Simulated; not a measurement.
Results of a calculation; reference values are marked as such.
Dispersion coefficients C6 (hartree bohr^6) between ground-configuration atoms and ions, from the Casimir-Polder integral (3/pi) of alpha_A(iw) alpha_B(iw). Code: a radial shooting solver on a logarithmic mesh with Libxc functionals. Model: scalar-relativistic Kohn-Sham, LB94 model potential, spin-polarised, spherical densities, finite nucleus; open shells are filled with parallel spins first (spin-orbit coupling, left out, can overturn this in heavy ions); Fermi nuclear charge, rms radius of each element as measured or else 0.836 A^(1/3) + 0.57 fm. Response by self-consistent Sternheimer equations with the Hartree and adiabatic LDA kernel, the relativistic mass of each level held fixed and spin-orbit coupling left out. For heavy and open-shell atoms this level of theory can miss by tens of per cent.

\begin{tabular}{lrrrrrrrrr}
C6 & Co3+ & Te & Cs+ & Ta+ & Lu3+ & Be & Sn & Fr2+ & B \\ \hline
Co3+ & 4.281 &  &  &  &  &  &  &  &  \\
Te & 32.61 & 390.2 &  &  &  &  &  &  &  \\
Cs+ & 22.05 & 224.3 & 138.2 &  &  &  &  &  &  \\
Ta+ & 27.60 & 329.4 & 187.8 & 280.0 &  &  &  &  &  \\
Lu3+ & 9.518 & 76.21 & 50.80 & 64.32 & 21.31 &  &  &  &  \\
Be & 19.05 & 289.8 & 150.2 & 250.2 & 45.56 & 250.1 &  &  &  \\
Sn & 34.53 & 441.2 & 245.2 & 375.8 & 81.07 & 346.2 & 508.9 &  &  \\
Fr2+ & 21.59 & 209.9 & 131.2 & 175.9 & 49.45 & 137.8 & 228.4 & 125.2 &  \\
B & 14.58 & 194.1 & 107.2 & 164.7 & 34.50 & 152.3 & 223.6 & 99.38 & 98.70 \\
\end{tabular}

Static polarisabilities (bohr^3): Co3+ ([Ar] 3d6) 1.764, Te ([Kr] 4d10 5s2 5p4) 36.63, Cs+ ([Xe]) 15.98, Ta+ ([Xe] 4f14 5d3 6s1) 34.33, Lu3+ ([Xe] 4f14) 4.312, Be ([He] 2s2) 42.85, Sn ([Kr] 4d10 5s2 5p2) 49.97, Fr2+ ([Hg] 6p5) 14.35, B ([He] 2s2 2p1) 21.11. The combination rule 2 Ca Cb / ((alpha_b/alpha_a) Ca + (alpha_a/alpha_b) Cb) gives 131.3 for Cs+-Fr2+, against 131.2 from the integral.

Run times: 9 timed runs behind this needed 0.16 to 2.2 s of wall time each (median 1.4 s), on one thread (processor not recorded).
